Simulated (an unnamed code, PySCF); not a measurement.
Pair of molecules: GeH4 (SMILES [GeH4]) (first 5 atoms) with CH6Si (SMILES C[SiH3]); geometry from B3LYP-D3(BJ)/def2-TZVP, rigid monomers moved along the line of their centres of mass till Ge1···H10 is 2.91 Å.
(charge 0, multiplicity 1):
```xyz
13

Ge     0.187    -0.150     0.205
H      0.703    -1.195     1.205
H      0.869    -0.358    -1.155
H      0.497     1.258     0.732
H     -1.333    -0.312     0.045
C     -1.259     0.314     3.592
Si     0.492    -0.086     4.135
H     -1.421     1.393     3.567
H     -1.984    -0.121     4.282
H     -1.467    -0.081     2.597
H      1.482     0.570     3.248
H      0.729    -1.549     4.099
H      0.722     0.391     5.521
```

Quantity: the interaction energy.

Counterpoise-corrected where a basis set is named; no monomer relaxation.

Correlated levels freeze the cores. Filled d and f shells under p-block atoms count as core. CBS(a, b) extrapolates the correlation energy as X⁻³ and adds the Hartree–Fock energy of set b.

Codes used: unnamed code (Gaussian basis) for Hartree–Fock, density functionals and correlated methods; PySCF for the dispersion terms. Values without a source in brackets are computed.

Costs are ratios of core time to PBE/def2-TZVPPD (roughly 11 s), for whole runs (searches for the state included, and forces where a run took them) on one shared machine, so rough; each difference counts from -15.1 meV (MP2/CBS(def2-SVPD, def2-TZVPPD) + ΔCCSD(T)/def2-SVPD, a level with limits of its own).

| level | basis functions | cost |
|---|---|---|
| MP2/def2-TZVPPD | 309 | ×0.9 |
| PBE/def2-TZVPPD | 309 | ×1 |
| PBE-D3(BJ)/def2-TZVPPD | 309 | ×1 |
| PBE0/def2-TZVPPD | 309 | ×2 |
| PBE0-D3(BJ)/def2-TZVPPD | 309 | ×2 |
| B3LYP/def2-TZVPPD | 309 | ×2 |
| B3LYP-D3(BJ)/def2-TZVPPD | 309 | ×2 |
| r2SCAN/def2-TZVPPD | 309 | ×2 |
| r2SCAN-D3(BJ)/def2-TZVPPD | 309 | ×2 |
| wB97X-V/def2-TZVPPD | 309 | ×3 |
| wB97M-V/def2-TZVPPD | 309 | ×4 |
| CCSD(T)/def2-SVPD | 162 | ×6 |

Each difference (meV): MP2/def2-TZVPPD 8.6; PBE/def2-TZVPPD 54.0; PBE-D3(BJ)/def2-TZVPPD -27.0; PBE0/def2-TZVPPD 52.5; PBE0-D3(BJ)/def2-TZVPPD -27.4; B3LYP/def2-TZVPPD 113.7; B3LYP-D3(BJ)/def2-TZVPPD -27.5; r2SCAN/def2-TZVPPD 24.0; r2SCAN-D3(BJ)/def2-TZVPPD -7.1; wB97X-V/def2-TZVPPD -10.5; wB97M-V/def2-TZVPPD -19.3; CCSD(T)/def2-SVPD 24.3.

The unnamed code is an electronic-structure program.
